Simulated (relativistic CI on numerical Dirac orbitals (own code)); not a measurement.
## Fr⁵⁺: computed level list

Method of calculation: Dirac-Coulomb-Breit CI, separate exchange-only KLI orbitals for each configuration, a model potential for QED, valence Slater integrals scaled by 0.85, P86 correlation energy added to each configuration (own radial code, finite nucleus).

Configuration list (outside the closed core [Xe] 4f14): 5d10.6s2.6p2, 5d10.6s.6p3, 5d10.6s2.6p.6d, 5d10.6p4, 5d10.6s2.6p.5f, 5d10.6s2.6p.6f, 5d10.6s.6p2.6d, 5d10.6s2.6p.7s, 5d10.6s2.6p.7p, 5d10.6s2.6p.6g, 5d10.6s2.5f.6d, 5d10.6s.6p2.6f, 5d10.6s2.6p.7d, 5d10.6s2.6p.8s, 5d10.6s.6p2.5f, 5d10.6s.6p2.6g, 5d10.6s2.6p.8p, 5d10.6s.6p2.7s, 5d10.6s2.6p.5g, 5d10.6s.6p.6d2, 5d9.6s2.6p2.5f, 5d10.6p3.5f, 5d10.6s.6p.5f2, 5d10.6p3.7s, 5d10.6s2.6f.7s, 5d10.6p3.6d, 5d10.6s2.5f.7s, 5d10.6s2.5f2, 5d10.6s.5f2.6d, 5d10.6s2.6d2, 5d10.6s.6d3, 5d10.6p2.5f2, 5d10.6p.5f2.6d, 5d10.6p.5f3, 5d10.6p.5f2.6f, 5d10.6p.5f2.7s, 5d10.6s2.6f2, 5d10.6s.6d.6f2, 5d10.6p2.6d2, 5d10.6p.6d3, 5d10.6p.5f.6d2, 5d10.6p.6d2.6f, 5d10.6p.6d2.7s, 5d10.6s2.5g2, 5d10.6s.5g2.6d, 5d10.6s.6p.5f.6d, 5d10.6s.5f.6d2, 5d10.6s.5f.6d.6f, 5d10.6s.5f.6d.7s, 5d10.6s2.5f.6f. Double excitations out of closed p, d and f shells are left out; levels of such configurations are missing from the list, as are those of other unlisted configurations, and high levels can miss mixing partners. These lack a partner that the ground configuration has and come out too high: 5d9.6s2.6p2.5f, 5d10.6s.6p2.6f, 5d10.6s.6p2.6g, 5d10.6s.6p2.7s, 5d10.6s.6p2.5f.

The lowest level is 5d10.6s2.6p2 3P_0, with 75 % of that term; Hund's rules for 5d10.6s2.6p2 give 3P with J = 0, in agreement.

| No. | Configuration | Term | J | E (cm⁻¹) | % | Next component (%) | Landé g | Lifetime (s) |
| --- | --- | --- | --- | --- | --- | --- | --- | --- |
| 1 | 5d10.6s2.6p2 | 3P | 0 | 0.0 | 75 | 24 1S |  |  |
| 2 | 5d10.6s2.6p2 | 3P | 1 | 42991.6 | 99 | 1 5d10.6s.6p2.6d 3P | 1.501 | 9.58e-04 |
| 3 | 5d10.6s2.6p2 | 1D | 2 | 48743.9 | 57 | 41 3P | 1.209 | 1.49e-02 |
| 4 | 5d10.6s2.6p2 | 3P | 2 | 96588.7 | 57 | 41 1D | 1.291 | 4.14e-04 |
| 5 | 5d10.6s2.6p2 | 1S | 0 | 110962.7 | 74 | 24 3P |  | 2.24e-04 |
| 6 | 5d10.6s.6p3 | 5S° | 2 | 152133.2 | 53 | 32 3P° | 1.711 | 2.60e-09 |
| 7 | 5d10.6s.6p3 | 3D° | 1 | 171355.6 | 48 | 20 3P° | 0.908 | 2.57e-10 |
| 8 | 5d10.6s.6p3 | 3D° | 2 | 190455.7 | 43 | 32 5S° | 1.455 | 2.65e-08 |
| 9 | 5d10.6s2.6p.6d | 3F° | 2 | 196785.8 | 62 | 25 1D° | 0.813 | 4.55e-09 |
| 10 | 5d10.6s2.6p.5f | 3G | 3 | 200209.2 | 68 | 23 1F | 0.834 | 3.01e-06 |
| 11 | 5d10.6s.6p3 | 3D° | 3 | 200689.0 | 67 | 17 5d10.6s2.6p.6d 3D° | 1.294 | 2.91e-09 |
| 12 | 5d10.6s2.6p.5f | 3D | 3 | 205251.5 | 43 | 35 3F | 1.169 | 5.64e-08 |
| 13 | 5d10.6s2.6p.5f | 3G | 4 | 207197.9 | 49 | 30 3F | 1.101 | 4.83e-06 |
| 14 | 5d10.6s2.6p.5f | 3F | 2 | 208426.0 | 59 | 20 3D | 0.835 | 5.85e-08 |
| 15 | 5d10.6s2.6p.6d | 3D° | 1 | 213106.7 | 47 | 15 1P° | 0.996 | 3.47e-11 |
| 16 | 5d10.6s.6p3 | 3P° | 0 | 214810.8 | 90 | 7 5d10.6s2.6p.6d 3P° |  | 4.94e-10 |
| 17 | 5d10.6s2.6p.6d | 3P° | 2 | 215980.3 | 27 | 22 5d10.6s.6p3 3D° | 1.153 | 8.04e-11 |
| 18 | 5d10.6s2.6p.6d | 3F° | 3 | 216081.5 | 54 | 24 5d10.6s.6p3 3D° | 1.149 | 1.14e-10 |
| 19 | 5d10.6s.6p3 | 3P° | 1 | 222151.2 | 38 | 24 3D° | 1.179 | 9.15e-11 |
| 20 | 5d10.6s.6p3 | 1D° | 2 | 227502.2 | 42 | 15 5d10.6s2.6p.6d 3D° | 1.194 | 5.86e-11 |
| 21 | 5d10.6s.6p3 | 3S° | 1 | 231060.5 | 35 | 20 1P° | 1.392 | 6.80e-11 |
| 22 | 5d10.6s2.6p.7s | 3P° | 0 | 237297.5 | 98 | 1 5d10.6s.6p3 3P° |  | 7.40e-11 |
| 23 | 5d10.6s2.6p.7s | 3P° | 1 | 239263.9 | 56 | 25 1P° | 1.367 | 4.34e-11 |
| 24 | 5d10.6s2.6p.5f | 1F | 3 | 248719.4 | 45 | 27 3G | 0.957 | 8.09e-08 |
| 25 | 5d10.6s2.6p.6d | 3P° | 2 | 250635.8 | 29 | 26 1D° | 1.306 | 2.08e-09 |
| 26 | 5d10.6s2.6p.5f | 3F | 4 | 251029.3 | 60 | 38 3G | 1.172 | 6.33e-08 |
| 27 | 5d10.6s2.6p.5f | 3G | 5 | 252199.5 | 98 | 1 5d10.6p3.5f 3G | 1.200 | 9.94e-04 |
| 28 | 5d10.6s2.6p.5f | 3D | 3 | 254537.0 | 53 | 32 3F | 1.206 | 5.38e-08 |
| 29 | 5d10.6s2.6p.6d | 3F° | 4 | 254995.4 | 97 | 1 5d10.6s.6p2.5f 3F° | 1.250 | 1.05e-05 |
| 30 | 5d10.6s2.6p.5f | 3D | 2 | 255667.5 | 60 | 33 3F | 0.988 | 5.77e-08 |
| 31 | 5d10.6s2.6p.5f | 3D | 1 | 258686.4 | 98 | 1 5d10.6p3.5f 3D | 0.499 | 5.04e-08 |
| 32 | 5d10.6s2.6p.6d | 3D° | 2 | 259259.6 | 45 | 20 1D° | 1.072 | 3.10e-11 |
| 33 | 5d10.6s2.6p.6d | 3D° | 3 | 259713.7 | 42 | 32 3F° | 1.187 | 4.08e-11 |
| 34 | 5d10.6s2.6p.6d | 3P° | 1 | 260364.9 | 45 | 30 3D° | 1.144 | 3.47e-11 |
| 35 | 5d10.6s2.6p.6d | 3P° | 0 | 262339.8 | 90 | 6 5d10.6s.6p3 3P° |  | 3.81e-11 |
| 36 | 5d10.6s2.6p.5f | 1G | 4 | 263418.9 | 77 | 11 3G | 1.027 | 2.57e-07 |
| 37 | 5d10.6s2.6p.5f | 1D | 2 | 266845.9 | 72 | 18 3D | 1.010 | 3.81e-08 |
| 38 | 5d10.6s2.6p.6d | 1P° | 1 | 273197.7 | 42 | 26 3P° | 1.242 | 1.31e-10 |
| 39 | 5d10.6s2.6p.6d | 1F° | 3 | 274591.3 | 60 | 32 3D° | 1.121 | 3.63e-11 |
| 40 | 5d10.6s.6p3 | 3P° | 2 | 278226.5 | 26 | 20 5d10.6s2.6p.6d 3P° | 1.304 | 4.82e-11 |
| 41 | 5d10.6s2.6p.7p | 3D | 1 | 278858.3 | 71 | 25 1P | 0.675 | 3.59e-10 |
| 42 | 5d10.6s2.6p.7p | 3P | 0 | 285050.4 | 73 | 26 1S |  | 3.63e-10 |
| 43 | 5d10.6s2.6p.7s | 3P° | 2 | 289703.3 | 96 | 1 5d10.6p3.7s 3P° | 1.495 | 6.13e-11 |
| 44 | 5d10.6s.6p3 | 1P° | 1 | 291668.4 | 38 | 19 3S° | 1.172 | 2.97e-11 |
| 45 | 5d10.6s2.6p.7s | 1P° | 1 | 295857.9 | 55 | 21 3P° | 1.100 | 3.53e-11 |

Energies count from the lowest computed level; ° marks odd parity; lifetimes are radiative, by E1, M1, E2 decay to levels of this space only.

The mean weight of the leading LS term, summed over parents, in these 45 levels is 60 %, and that of the leading jj configuration (from the same eigenvectors) 82 %, so jj coupling describes them better and the LS labels are nominal.

At this charge configurations can still be misplaced by up to about 7 % of their energy. Levels and lines within the n = 5 or 6 shells can be off by up to 10 % or somewhat more, and those that change n by about 2 %, since core polarisation is missing. Levels that differ in their count of f electrons can be misplaced by several ten thousand cm⁻¹, since the correlation energy of f electrons is missing or only estimated; rates across such gaps can be off by orders of magnitude.

LS names give the leading component of a level, which can be under half, so a name can repeat, a term be missing and a line seem to break the LS rules.

Run time: the calculation behind this needed 20 s of wall time on one thread of Intel Xeon Platinum 8259CL (Skylake/Cascade Lake). The host was shared with other jobs.
